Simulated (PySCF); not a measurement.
C₃H₅N₃, SMILES N#C/N=C\CN.

Coordinates come from a B3LYP-D3(BJ)/def2-SVP optimisation. The structure was generated by enumeration; whether it is a known compound was not checked. Other conformers were not sampled.

Two levels are set side by side: PBE/def2-TZVP (PySCF) and HF/def2-TZVP (PySCF). Same geometry, gas phase. Differences are taken from unrounded values.

```tsv
quantity	PBE
orbital gap (eV)	3.07
highest occupied level (eV)	-6.21
lowest empty level (eV)	-3.14
dipole moment (D)	5.14
mean polarisability (bohr³)	61.0
```

**Question.** These are the PBE values. What does HF give? (The exact figures need the calculation; the answer reports its results.)

**Answer.** 
```tsv
quantity	HF	PBE minus HF
orbital gap (eV)	12.87	-9.80
highest occupied level (eV)	-11.09	4.88
lowest empty level (eV)	1.78	-4.92
dipole moment (D)	5.73	-0.59
mean polarisability (bohr³)	53.9	7.1
```

PBE's occupied levels lie high since its potential decays too fast outside the molecule; exact exchange lowers them and widens the gap. PBE's more diffuse valence density responds more strongly to a field. Differences between two approximate levels are no errors against the true value.

Rough cost on one machine, each run with all the roots and properties that it gave: HF against PBE about 1/3.
